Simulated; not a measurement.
Program: an electronic-structure code.

The input (input.yaml):

```yaml
crystal:
  periodic: [false, false, false]
  atoms:
    - { symbol: "N", position_ang: [0.832568, -1.539687, -0.66977] }
    - { symbol: C, position_ang: [0.79075, -0.23254, -0.250667] }
    - { symbol: O, position_ang: [1.745512, 0.508474, -0.280498] }
    - { symbol: "N", position_ang: [-0.475375, 0.154508, 0.254267] }
    - { symbol: B, position_ang: [-0.816985, 1.454243, 0.682773] }
    - { symbol: Cl, position_ang: [-2.455668, 1.71671, 1.31136] }
    - { symbol: H, position_ang: [-0.003864, -2.069427, -0.878157] }
    - { symbol: H, position_ang: [1.687602, -1.829011, -1.128188] }
    - { symbol: H, position_ang: [-1.17508, -0.578755, 0.332677] }
    - { symbol: H, position_ang: [-0.046361, 2.364386, 0.629102] }
basis:
  gaussian: { orbitals: def2-SVP }
hamiltonian:
  xc: b3lyp
neb:
  order_check: false
  images: 5
  f_tol: 0.03
  max_iterations: 8
  initial_path: linear
  final_atoms:
    - { symbol: "N", position_ang: [0.79459608, -1.50222984, -0.7881593] }
    - { symbol: C, position_ang: [0.75708582, -0.19494064, -0.36669253] }
    - { symbol: O, position_ang: [1.69414266, 0.56380229, -0.45308982] }
    - { symbol: "N", position_ang: [-0.50686487, 0.18712572, 0.14761076] }
    - { symbol: B, position_ang: [-0.79665865, 1.42880599, 0.74990607] }
    - { symbol: Cl, position_ang: [-2.4575216, 1.71830925, 1.30365795] }
    - { symbol: H, position_ang: [0.1199815, -2.18507319, -0.46642978] }
    - { symbol: H, position_ang: [1.70352964, -1.85053702, -1.06914426] }
    - { symbol: H, position_ang: [-1.26077622, -0.48710962, 0.04383003] }
    - { symbol: H, position_ang: [0.03558464, 2.27074805, 0.90140988] }
  relax_end_points: true
```

Launched with:

```bash
$ dft run input.yaml --threads 2 --pin off --max-ram 3072MiB --backend cpu --events-out ev --progress --plain --runs-dir out
```

Problem. What happens when this is run?

Solution. The input was rejected before any iteration.

```
Error: invalid value for `basis.gaussian`: such a run doesn't read neb.relax_end_points; remove what it names
```

Cost: the B3LYP/def2-SVP path search behind this (10 atoms in its input) lasted 0.02 s of wall time on 2 threads of Arm Neoverse V2. The host was shared, and the program was a development build.
